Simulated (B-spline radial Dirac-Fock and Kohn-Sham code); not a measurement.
The computed values come from an atomic code on a B-spline grid: Dirac-Fock energy differences between relaxed states, corrected for Breit and QED terms. Free neutral atoms.

Task: Order these X-ray lines by photon energy, lowest first.
A. Am Lℓ
B. Au Lβ5
C. Md Lβ5
D. Pb Lγ6
E. Hg Lγ2
F. Ac Lγ4

Result: B (11916.6 eV), A (12369.7 eV), E (14163.5 eV), D (15178.5 eV), F (19676.5 eV), C (21210.1 eV).
